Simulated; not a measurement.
All-electron atom: the lawrencium ion Lr8+ in [Rn] 5f9 (the NIST ground configuration). All-electron calculation, Dirac Kohn-Sham, PBE, spin-unpolarised, spherical densities, finite nucleus; open shells fill j = l - 1/2 first; Fermi nuclear charge, rms radius 5.95 fm (estimated from 0.836 A^(1/3) + 0.57 fm). Program: a radial shooting solver on a logarithmic mesh with Libxc functionals.

Unscreened Slater integrals over Kohn-Sham orbitals (hartree). Large and small components are both included.

| integral | value |
|---|---|
| F0(6p3/2,6p3/2) | 0.66283 |
| F2(6p3/2,6p3/2) | 0.36694 |
| F0(6p3/2,5f7/2) | 0.76622 |
| F2(6p3/2,5f7/2) | 0.32154 |
| G2(6p3/2,5f7/2) | 0.16189 |
| G4(6p3/2,5f7/2) | 0.12929 |
| F0(6p3/2,5f5/2) | 0.76954 |
| F2(6p3/2,5f5/2) | 0.31777 |
| G2(6p3/2,5f5/2) | 0.15418 |
| G4(6p3/2,5f5/2) | 0.12413 |
| F0(6p3/2,6p1/2) | 0.70475 |
| G2(6p3/2,6p1/2) | 0.35278 |
| F0(5f7/2,5f7/2) | 1.0306 |
| F2(5f7/2,5f7/2) | 0.52686 |
| F4(5f7/2,5f7/2) | 0.35059 |
| F6(5f7/2,5f7/2) | 0.26007 |
| F0(5f7/2,5f5/2) | 1.0405 |
| F2(5f7/2,5f5/2) | 0.53158 |
| F4(5f7/2,5f5/2) | 0.35372 |
| G2(5f7/2,5f5/2) | 0.53045 |
| G4(5f7/2,5f5/2) | 0.35309 |
| G6(5f7/2,5f5/2) | 0.26195 |
| F0(5f7/2,6p1/2) | 0.85042 |
| G4(5f7/2,6p1/2) | 0.19217 |
| F0(5f5/2,5f5/2) | 1.0508 |
| F2(5f5/2,5f5/2) | 0.53681 |
| F4(5f5/2,5f5/2) | 0.35730 |
| F0(5f5/2,6p1/2) | 0.85511 |
| G2(5f5/2,6p1/2) | 0.24454 |
| F0(6p1/2,6p1/2) | 0.76165 |

The calculation behind this took 0.14 s on one thread (processor not recorded).
